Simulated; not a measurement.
Ionisation ladder of chlorine, from Cl3+ to Cl11+. Each ion is in the ground configuration listed by NIST, and IE = E(next ion) - E(this ion). Calculated with a radial shooting solver on a logarithmic mesh with Libxc functionals: scalar-relativistic Kohn-Sham, r2SCAN, spin-polarised, spherical densities, finite nucleus; open shells are filled with parallel spins first; meta-GGA in the generalised Kohn-Sham scheme; Fermi nuclear charge, rms radius 3.3654 fm.

| species | configuration | E (hartree) | IE, Delta-SCF (eV) | <r> HOMO (bohr) | IE, NIST (eV) | kind | error (eV) |
|---|---|---|---|---|---|---|---|
| Cl3+ | [Ne] 3s2 3p2 | -458.78011 | 53.543 | 1.51 | 53.2 | semi-emp. | +0.303 |
| Cl4+ | [Ne] 3s2 3p1 | -456.81245 | 67.339 | 1.44 | 67.7 | semi-emp. | -0.341 |
| Cl5+ | [Ne] 3s2 | -454.33777 | 95.944 | 1.32 | 96.94 | semi-emp. | -0.996 |
| Cl6+ | [Ne] 3s1 | -450.81189 | 114.09 | 1.27 | 114.20 | exp. | -0.1 |
| Cl7+ | [Ne] | -446.61921 | 351.20 | 0.399 | 348.31 | exp. | +2.9 |
| Cl8+ | [He] 2s2 2p5 | -433.71302 | 402.22 | 0.388 | 400.85 | exp. | +1.4 |
| Cl9+ | [He] 2s2 2p4 | -418.93176 | 453.46 | 0.377 | 456.7 | semi-emp. | -3.2 |
| Cl10+ | [He] 2s2 2p3 | -402.26725 | 534.80 | 0.360 | 530.0 | semi-emp. | +4.8 |
| Cl11+ | [He] 2s2 2p2 | -382.61361 | 594.57 | 0.351 | 591.6 | semi-emp. | +3.0 |

Reference values: NIST Atomic Spectra Database (exp. = measured, semi-emp. = semi-empirical, theory = theoretical value adopted there). Errors are taken from the NIST values before rounding. The ionisation energy per charge of the ion left behind rises most, in proportion, at Cl7+ ([Ne]), from 16.298 to 43.899 eV. Against the entries that are not theoretical the mean signed error is +0.1 % and the largest -1.0 %. Open shells are spherical and high-spin; term and fine-structure splittings are not resolved.

Cost: 10 timed runs behind this took 0.07 to 3.7 s of wall time each (median 0.08 s), on one thread (processor not recorded).
